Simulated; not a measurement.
Input (SVWN5/def2-TZVP):

Input:
```yaml
crystal:
  periodic: [false, false, false]
  atoms:
    - {symbol: Sb, position_ang: [-0.33499307, -0.17820561, 0.48278344]}
    - {symbol: Cl, position_ang: [-0.34556622, 1.85082420, -0.72811364]}
    - {symbol: Cl, position_ang: [1.35054544, -1.31620737, -0.72023668]}
basis:
  gaussian:
    orbitals: def2-TZVP
hamiltonian:
  xc: {name: SVWN5}
magnetization: {spin_polarized: true, initial_magnetization: 1}
relax: {f_tol: 0.003, max_steps: 100}
```

Output:

```
Functional definition: SVWN5
integrals: 0.05 GiB planned
895 factors; their error is unknown
mean field: 0.41 GiB planned
mean field evaluation 1: about -31494.2934 eV, gradient 1.5e1 eV
mean field evaluation 2: about -31488.6974 eV, gradient 3.6e1 eV
mean field evaluation 4: about -31495.4248 eV, gradient 1.7e0 eV
mean field evaluation 8: about -31495.4339 eV, gradient 3.9e-2 eV
mean field evaluation 16: about -31495.4339 eV, gradient 5.2e-6 eV
mean field -31495.43388607 eV, -1157.4358469411 hartree, gradient 4.9e-6 eV, S^2 0.751142; 0 other end points of the search recorded, 0 dependent functions left out
the calculation of the forces begins
reference -31495.43391846 eV, -1157.4358481316 hartree; 29, 28 occupied and 95, 96 virtual orbitals, 895 factors
relax step   1: F+E_penalty+E_count = -31495.43388607 eV  Δ(F+E_penalty+E_count) = +0.000e0 eV  max|allowed force component| = 4.652e-1 eV/Å  Δτ_max = 0.0000 Å  (30 SCF iters, accepted)
these checks for a lower state are left out or cut short: starts, cluster_reference, orbital_swaps, neighbouring_geometries, increment
integrals: 0.05 GiB planned
895 factors; their error is unknown
mean field: 0.42 GiB planned
mean field -31495.44828336 eV, -1157.4363760318 hartree, gradient 1.9e-5 eV, S^2 0.751084; 0 other end points of the search recorded, 0 dependent functions left out
the calculation of the forces begins
reference -31495.44831563 eV, -1157.4363772179 hartree; 29, 28 occupied and 95, 96 virtual orbitals, 895 factors
relax step   2: F+E_penalty+E_count = -31495.44828336 eV  Δ(F+E_penalty+E_count) = -1.440e-2 eV  max|allowed force component| = 1.568e-1 eV/Å  Δτ_max = 0.0363 Å  (31 SCF iters, accepted)
these checks for a lower state are left out or cut short: starts, cluster_reference, orbital_swaps, neighbouring_geometries, increment
integrals: 0.05 GiB planned
895 factors; their error is unknown
mean field: 0.42 GiB planned
mean field evaluation 32: about -31495.4498 eV, gradient 1.6e-5 eV
mean field -31495.44976082 eV, -1157.4364303276 hartree, gradient 1.6e-5 eV, S^2 0.751096; 0 other end points of the search recorded, 0 dependent functions left out
the calculation of the forces begins
reference -31495.44979312 eV, -1157.4364315144 hartree; 29, 28 occupied and 95, 96 virtual orbitals, 895 factors
relax step   3: F+E_penalty+E_count = -31495.44976082 eV  Δ(F+E_penalty+E_count) = -1.477e-3 eV  max|allowed force component| = 9.889e-4 eV/Å  Δτ_max = 0.0066 Å  (32 SCF iters, accepted)
integrals: 0.05 GiB planned
895 factors; their error is unknown
mean field: 0.42 GiB planned
mean field -31495.44976082 eV, -1157.4364303275 hartree, gradient 8.1e-5 eV, S^2 0.751096; 1 other end points of the search recorded, 0 dependent functions left out
the calculation of the forces begins
reference -31495.44979311 eV, -1157.4364315143 hartree; 29, 28 occupied and 95, 96 virtual orbitals, 895 factors
Total energy: -31495.44979311 eV, -1157.4364315143 hartree
Atom 0 at    -0.328663    -0.174838     0.473660 Å, force     0.000220     0.000117    -0.000318 eV/Å
Atom 1 at    -0.334887     1.823290    -0.723488 Å, force    -0.000608     0.000872     0.000156 eV/Å
Atom 2 at     1.333536    -1.292041    -0.715739 Å, force     0.000388    -0.000989     0.000161 eV/Å
Dipole moment:    -0.257495    -0.136979     0.371095 e Å
```
